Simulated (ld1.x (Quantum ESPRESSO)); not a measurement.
**Building the TM semilocal potential for californium (Cf) (PBEsol, scalar-relativistic).**

Cf (Z = 98), norm-conserving Troullier–Martins (semilocal form), made with ld1.x (Quantum ESPRESSO) 7.5 (PBEsol, scalar-relativistic). Core [Xe] 4f14 5d10, reference 5f10 6s2 6p6 6d0 7s1 7p0 (charge +1). Waves: 6s (bound): rc 2.15 bohr; 6d (bound, empty): rc 2.25 bohr; 5f (bound): rc 1.00 bohr; 6p (bound): rc 2.15 bohr. Local part: the p channel. Core correction: a·sin(br)/r model core inside 0.85 bohr.

Occupied shells without a wave of their own: 7s. They enter only through the test configuration that unscreens the potential, and ld1.x also counts them in the model core charge.

All-electron outer shells of the reference configuration (PBEsol, scalar-relativistic, ld1.x):

```csv
shell,level (eV),outermost node (bohr),outermost maximum (bohr)
5p,-268.72,0.37,0.63
5d,-133.00,0.39,0.71
6s,-63.06,0.69,1.18
6p,-30.87,0.79,1.44
5f,-10.72,0.38,0.87
7s,-9.35,1.55,3.09
6d,-6.46,0.94,2.26
7p,-5.05,2.01,4.33
```

Calculated quality:

```json
{"Cutoffs needed": "200 Ry and 230 Ry (the cutoffs (Ry, on a coarse ladder) from which the occupation-weighted sum of valence levels, in a spherical-Bessel basis at the reference potential, stays within 10 and 1 mRy of its value at 400 Ry)", "Ghost test": "no extra level below or beside the all-electron valence levels (s, d, f, p tested); the semilocal form is local in each channel, so this says nothing of the separable form that plane-wave codes build from it (spherical-Bessel basis up to 400 Ry, 20 bohr box)", "Largest excitation error": "-4545 meV (all-electron minus pseudo) for 5f9 6s2 6p6 6d0 7s0 7p0, out of 7 test configurations"}
```

The potential misses its own reference levels by up to 2.2 eV, so it is not fit for use. ld1.x takes every shell without a wave as core, so the model core holds the 7s electrons as well and exchange and correlation see them twice. This cancels in the reference configuration, but the file is broken for other ones, and its errors say nothing about a proper core correction.

Generation and tests took about 4.6 s on one core of a shared server CPU.
